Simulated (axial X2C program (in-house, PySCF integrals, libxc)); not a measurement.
## Photoelectron levels of AlLr by EOM-IP-CCSD

Calculated with an in-house all-electron X2C program for linear molecules (integrals from PySCF): two-component X2C with atomic mean-field Coulomb and Gaunt terms, Gaussian nuclei, basis Lr dyall-cv3z, Al dyall-v3z with contracted cores.

R = 3.233 Å (1.150 times 2.811 Å, the PBE0 minimum at charge 0 for the lowest determinant).

Vertical ionisation energies of AlLr to the states of AlLr⁺:

```json
{"Ω of AlLr⁺": "1/2", "vertical IE (eV)": "5.468", "above lowest (cm⁻¹)": "0", "ionised spinor": "25% Al pσ, 23% Al pπ, 18% Lr pπ", "one-hole weight": "0.95"}
{"Ω of AlLr⁺": "1/2", "vertical IE (eV)": "7.757", "above lowest (cm⁻¹)": "18464", "ionised spinor": "61% Lr sσ, 15% Al pσ, 10% Al sσ", "one-hole weight": "0.82"}
```

This point took 38 s on 1 thread of Arm Neoverse N1 (shared host).

Reference electrons by ω block (each with its −ω partner): 1/2: 33, 3/2: 16, 5/2: 7, 7/2: 2. 20 electrons of AlLr correlated (inner shells frozen), 82 natural virtual spinors (a truncated set); levels can be off by some tenths of an eV. Roots sought by Ω: (1/2: 4, 3/2: 3, 5/2: 1); the list ends where they run out and leaves out roots under 60 % one-particle weight. The solver can skip a root, and states that need a further excitation, which the method places far too high, are missing though they may lie low or lowest. T1 of the reference 0.011 (Lee–Taylor). Number of frozen shells: Lr 6 s, 5 p, 3 d, 1 f; Al 2 s, 1 p. The closed-shell reference lies 0.24 eV above the lowest PBE0 determinant.
